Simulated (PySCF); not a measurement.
NICS in one family of compounds.

Definitions: NICS(0) = −σiso at the ring centroid; NICS(1) = −σiso and NICS(1)zz = −σzz at ±1 Å along the ring normal z. Level: GIAO PBE0/pcSseg-1 (PySCF, non-relativistic, gas phase) on the GFN2-xTB geometries, one conformer each. Atom numbers follow the mapped SMILES.

Question: Order these rings by mean NICS(1)zz, lowest (most negative) first (ppm).
A. ring C5–C6–C7–C8–C9–N10 in `[cH:1]1[cH:2][cH:3][c:4](-[c:5]2[cH:6][cH:7][cH:8][cH:9][n:10]2)[cH:11][cH:12]1`
B. ring C6–C7–C8–C9–C10–C11 in `[F:1][C:2]([F:3])([F:4])[S:5][c:6]1[cH:7][cH:8][cH:9][cH:10][cH:11]1`
C. ring C5–C6–C7–C8–C9–C10 in `[CH3:1][CH:2]([CH3:3])[O:4][c:5]1[cH:6][cH:7][cH:8][cH:9][cH:10]1`
D. ring C5–C6–C7–C8–S9 in `[cH:1]1[cH:2][cH:3][c:4](-[c:5]2[cH:6][cH:7][cH:8][s:9]2)[cH:10][cH:11]1`

Answer: B (-28.9), C (-27.2), A (-24.2), D (-21.5).

```json
{"SMILES": "FC(F)(F)Sc1ccccc1", "ring": "6-membered carbocycle; formal bonds all aromatic", "NICS(0)": "-8.7", "NICS(1)": "-11.3", "NICS(1)zz": "-28.9", "HOMA": "1.00", "rms pucker (Å)": "0.00", "ring atoms with four or more neighbours": "0"}
{"SMILES": "CC(C)Oc1ccccc1", "ring": "6-membered carbocycle; formal bonds all aromatic", "NICS(0)": "-9.3", "NICS(1)": "-11.0", "NICS(1)zz": "-27.2", "HOMA": "0.99", "rms pucker (Å)": "0.00", "ring atoms with four or more neighbours": "0"}
{"SMILES": "c1ccc(-c2ccccn2)cc1", "ring": "6-membered ring with N; formal bonds all aromatic", "NICS(0)": "-5.6", "NICS(1)": "-9.9", "NICS(1)zz": "-24.2", "HOMA": "0.99", "rms pucker (Å)": "0.00", "ring atoms with four or more neighbours": "0"}
{"SMILES": "c1ccc(-c2cccs2)cc1", "ring": "5-membered ring with S; formal bonds all aromatic", "NICS(0)": "-10.3", "NICS(1)": "-9.7", "NICS(1)zz": "-21.5", "HOMA": "0.80", "rms pucker (Å)": "0.00", "ring atoms with four or more neighbours": "0"}
```

NICS(0) gives another order. The isotropic NICS(1) gives the same order. Over the 4 rings with a HOMA value its correlation coefficient with NICS(1)zz is -0.82. HOMA uses Krygowski's 1993 parameters. NICS(1) and NICS(1)zz are means over the two faces.

Timing: 4 timed runs behind this (PBE0/pcSseg-1 NMR shielding; inputs of 16 to 22 atoms) took 42 to 67 s of wall time each, on one thread (processor not recorded).
